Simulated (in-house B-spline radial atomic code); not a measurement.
Orbital energies and mean radii along the 2-electron series, configuration 1s2. The effective charge is n√(-2ε), a non-relativistic measure. Computed with a radial B-spline atomic code at the basis-set limit: Dirac-Hartree-Fock, average of the configuration, finite nuclei.

| ion | Z | energy of 1s1/2 (Eh) | mean radius of 1s1/2 (bohr) | effective charge of 1s1/2 |
| --- | --- | --- | --- | --- |
| Os74+ | 76 | -3097.32 | 0.017639 | 78.706 |
| Ir75+ | 77 | -3188.45 | 0.017346 | 79.855 |
| Pt76+ | 78 | -3281.31 | 0.017059 | 81.01 |
| Au77+ | 79 | -3375.94 | 0.016778 | 82.17 |
| Hg78+ | 80 | -3472.37 | 0.016503 | 83.335 |
| Tl79+ | 81 | ? | ? | ? |
| Pb80+ | 82 | -3670.77 | 0.01597 | 85.683 |
| Bi81+ | 83 | -3772.8 | 0.015711 | 86.865 |
| Po82+ | 84 | -3876.76 | 0.015458 | 88.054 |
| At83+ | 85 | -3982.75 | 0.015209 | 89.25 |
| Rn84+ | 86 | -4090.59 | 0.014965 | 90.45 |
| Fr85+ | 87 | ? | ? | ? |
| Ra86+ | 88 | ? | ? | ? |
| Ac87+ | 89 | -4427.12 | 0.014258 | 94.097 |
| Th88+ | 90 | -4543.47 | 0.014032 | 95.325 |
| Pa89+ | 91 | -4662.35 | 0.013807 | 96.565 |

**Question.** Fill in the row of Tl79+.

**Answer.** energy of 1s1/2 (Eh): -3570.64; mean radius of 1s1/2 (bohr): 0.016234; effective charge of 1s1/2: 84.506.

**Question.** Fill in the row of Fr85+.

**Answer.** energy of 1s1/2 (Eh): -4200.63; mean radius of 1s1/2 (bohr): 0.014726; effective charge of 1s1/2: 91.658.

**Question.** Fill in the row of Ra86+.

**Answer.** energy of 1s1/2 (Eh): -4312.75; mean radius of 1s1/2 (bohr): 0.01449; effective charge of 1s1/2: 92.874.

**Question.** How does the screening of 1s1/2 change?

**Answer.** Z less the effective charge goes from -2.71 at Z = 76 to -5.56 at Z = 91; as the effective charge is taken from the energy by the non-relativistic formula, relativistic binding enters this too.

Time and hardware: 16 timed runs behind this needed 0.09 to 0.21 s of wall time each (median 0.12 s), on one thread (processor not recorded).
